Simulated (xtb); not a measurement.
xtb input (GFN2-xTB):

```bash
xtb mol.xyz --gfn 2 --ohess tight --chrg 1 --uhf 0
```
mol.xyz:
```
2

Hg    -0.76246748    -0.62683359    -0.63788348
Br     0.75936751     0.62862466     0.62482468
```

End of the output:

```
optimized geometry written to: xtbopt.xyz

           -------------------------------------------------
          | TOTAL ENERGY               -4.373053464891 Eh   |
          | TOTAL ENTHALPY             -4.368720765218 Eh   |
          | TOTAL FREE ENERGY          -4.398722512296 Eh   |
          | GRADIENT NORM               0.000062861823 Eh/α |
          | HOMO-LUMO GAP               1.968405788664 eV   |
           -------------------------------------------------

------------------------------------------------------------------------
------------------------------------------------------------------------
 total:
 SCF:
 ANC optimizer:
 analytical hessian:
```
